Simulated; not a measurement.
Polarisability of the astatine ion At7+, [Xe] 4f14 5d10, at imaginary frequency. All-electron calculation, scalar-relativistic Kohn-Sham, LB94 model potential, spin-polarised, spherical densities, finite nucleus; Fermi nuclear charge, rms radius 5.5391 fm. Program: a radial shooting solver on a logarithmic mesh with Libxc functionals. Response by self-consistent Sternheimer equations with the Hartree and adiabatic LDA kernel, the relativistic mass of each level held fixed and spin-orbit coupling left out.

w (hartree),alpha1(iw) (bohr^3),alpha2(iw) (bohr^5)
0.00266,1.869,3.329
0.0143,1.869,3.329
0.0360,1.869,3.328
0.0697,1.868,3.323
0.118,1.866,3.310
0.186,1.860,3.283
0.280,1.848,3.227
0.413,1.824,3.121
0.605,1.775,2.936
0.892,1.679,2.648
1.35,1.497,2.257
2.12,1.184,1.778
3.59,0.7472,1.200
6.94,0.3274,0.5660
17.5,0.08634,0.1292

Static values: alpha1 = 1.869 bohr^3 (0.2770 angstrom^3; uncoupled 2.900), alpha2 = 3.329 bohr^5, alpha3 = 7.363 bohr^7. C6 = 7.675, C8 = 61.71, triple-dipole C9 = 10.32 atomic units. One-pole (London) frequency 4 C6 / (3 alpha1^2) = 2.928 hartree, against 4.920 for minus the highest occupied eigenvalue.

The run behind this took 2.9 s of wall time on one thread (processor not recorded).
